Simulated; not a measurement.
C₄H₁₂AlN (`CC[N]([AlH2])CC`), relaxed with RKS PBE0-D4/def2-TZVP from a PBE-D4/def2-SVP geometry. The force threshold is 0.005 eV/Å; the program also tests the step.

Charge 0, multiplicity 1.

Start:

```xyz
18

C    -1.477    1.069    1.241
C    -1.270    0.155    0.034
N    -0.023   -0.619    0.083
Al    0.602   -1.537    1.510
C     0.718   -0.654   -1.181
C     1.414    0.665   -1.535
H    -2.434    1.625    1.158
H    -0.652    1.806    1.321
H    -1.510    0.492    2.188
H    -1.271    0.779   -0.886
H    -2.151   -0.523   -0.071
H    -0.235   -1.566    2.869
H     1.985   -2.308    1.287
H     0.033   -0.949   -2.013
H     1.482   -1.459   -1.122
H     1.932    0.590   -2.513
H     0.692    1.505   -1.606
H     2.164    0.930   -0.762
```

Task: By how much does the energy fall, and how many steps does the optimiser take? (Estimate.)

Result: Computed: 12.57 kJ/mol, in 26 steps, 4 of them rejected.

Task: Which bonds change most? (Best estimate.)

Result: Computed: N3–Al4 from 1.808 to 1.779 Å; C2–N3 from 1.468 to 1.448 Å; C6–H17 from 1.110 to 1.092 Å; C1–H7 from 1.109 to 1.092 Å.

Task: Give the relaxed structure. (Estimate.)

Result: The calculation gave: 
```xyz
18

C    -1.769    0.726    1.370
C    -1.040    0.519    0.061
N     0.072   -0.405    0.146
Al    0.751   -1.193    1.589
C     0.660   -0.696   -1.152
C     1.425    0.462   -1.775
H    -2.607    1.411    1.226
H    -1.115    1.153    2.134
H    -2.166   -0.215    1.760
H    -0.701    1.497   -0.308
H    -1.752    0.147   -0.692
H     0.206   -0.913    3.047
H     1.948   -2.191    1.296
H    -0.132   -1.020   -1.844
H     1.340   -1.547   -1.042
H     1.862    0.158   -2.730
H     0.782    1.323   -1.969
H     2.235    0.785   -1.116
```

Wall times of runs on this molecule (18 atoms): PBE0-D4/def2-SVP single point, 2.4 s; PBE0-D4/def2-TZVP relaxation, 3.1 min. They ran on 4 threads of Arm Neoverse V2. The hosts were shared, so the times are rough. The program was a development build.
